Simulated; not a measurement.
All-electron atom: Bk LXII in [Kr]. Method: scalar-relativistic Kohn-Sham, LB94 model potential, spin-polarised, spherical densities, finite nucleus; Fermi nuclear charge, rms radius 5.82 fm (estimated from 0.836 A^(1/3) + 0.57 fm); computed with a radial shooting solver on a logarithmic mesh with Libxc functionals.

Unscreened Slater integrals over Kohn-Sham orbitals (hartree). They are taken over the spin-up orbitals.

F0(4p,4p): 3.1659
F2(4p,4p): 1.6353
F0(4p,4s): 3.2442
G1(4p,4s): 2.1568
F0(4p,3d): 3.9986
F2(4p,3d): 1.1818
G1(4p,3d): 0.38017
G3(4p,3d): 0.38830
F0(4p,3p): 3.9344
F2(4p,3p): 1.2565
G0(4p,3p): 0.34499
G2(4p,3p): 0.41210
F0(4s,4s): 3.3331
F0(4s,3d): 4.1511
G2(4s,3d): 0.41729
F0(4s,3p): 4.0812
G1(4s,3p): 0.42797
F0(3d,3d): 7.1605
F2(3d,3d): 3.6738
F4(3d,3d): 2.3698
F0(3d,3p): 6.7148
F2(3d,3p): 3.2288
G1(3d,3p): 3.5170
G3(3d,3p): 2.3322
F0(3p,3p): 6.4637
F2(3p,3p): 3.2187

The calculation behind this needed 0.21 s of wall time on one thread (processor not recorded).
